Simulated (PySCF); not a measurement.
C5H6O2. Atoms are numbered in the order given.

```xyz
13

C     -1.4683    -1.1581     0.3049
C     -0.9405     0.2230     0.5582
O     -1.3897     0.9781     1.3846
C      0.2592     0.6699    -0.2602
C      1.5984     0.2341     0.2897
C      1.7146    -0.4861    -0.8364
O      0.5223    -0.1522    -1.4277
H     -0.6502    -1.8935     0.3365
H     -2.2322    -1.4001     1.0537
H     -1.8984    -1.2096    -0.7071
H      0.1549     1.7296    -0.5397
H      2.1675     0.4322     1.1924
H      2.4176    -1.1626    -1.3275
```
Charge 0, spin multiplicity 1.

Geometry optimised at PBE0-D3(BJ)/def2-SVP. The structure was generated by enumeration; whether it is a known compound was not checked. One conformer was computed; it need not be the lowest.

Method: PySCF 2.14.0 with PBE0-D3(BJ)/def2-SVP.

Harmonic, unscaled wavenumbers; measured fundamentals usually lie a few per cent lower.

Computed harmonic wavenumbers and intensities:
| mode | ν (cm⁻¹) | IR (km/mol) | moving atoms (share of kinetic energy) |
|---|---|---|---|
| 1 | 65 | 5.3 | C 43 %, O 39 %, H 17 % |
| 2 | 146 | 0.4 | H 96 % |
| 3 | 184 | 0.1 | C 66 %, H 25 %, O 9 % |
| 4 | 226 | 7.0 | C 43 %, O 39 %, H 18 % |
| 5 | 388 | 7.8 | C 51 %, H 30 %, O 19 % |
| 6 | 470 | 4.1 | O 64 %, C 29 % |
| 7 | 551 | 28.0 | C 43 %, H 33 %, O 24 % |
| 8 | 610 | 28.7 | C 50 %, H 32 %, O 18 % |
| 9 | 712 | 46.3 | H 81 %, C 15 % |
| 10 | 832 | 9.6 | C 64 %, H 26 %, O 10 % |
| 11 | 908 | 7.8 | H 63 %, C 36 % |
| 12 | 941 | 48.0 | C 37 %, O 32 %, H 30 % |
| 13 | 942 | 3.1 | H 44 %, C 39 %, O 17 % |
| 14 | 995 | 2.2 | H 56 %, C 37 % |
| 15 | 1010 | 6.1 | C 62 %, H 25 %, O 12 % |
| 16 | 1022 | 5.6 | H 50 %, C 48 % |
| 17 | 1071 | 78.5 | H 54 %, C 27 %, O 19 % |
| 18 | 1169 | 16.0 | H 54 %, C 29 %, O 17 % |
| 19 | 1180 | 4.6 | H 58 %, C 38 % |
| 20 | 1249 | 34.6 | H 52 %, C 45 % |
| 21 | 1292 | 7.3 | C 59 %, H 38 % |
| 22 | 1332 | 19.6 | C 48 %, H 40 %, O 13 % |
| 23 | 1374 | 77.0 | H 54 %, C 46 % |
| 24 | 1421 | 11.3 | H 95 % |
| 25 | 1439 | 13.1 | H 95 % |
| 26 | 1650 | 18.1 | C 88 %, H 12 % |
| 27 | 1872 | 208.1 | C 63 %, O 36 % |
| 28 | 3068 | 0.2 | H 97 % |
| 29 | 3133 | 3.7 | H 92 % |
| 30 | 3160 | 0.9 | H 91 %, C 9 % |
| 31 | 3204 | 3.2 | H 90 %, C 10 % |
| 32 | 3248 | 2.8 | H 91 %, C 9 % |
| 33 | 3325 | 3.9 | H 90 %, C 10 % |
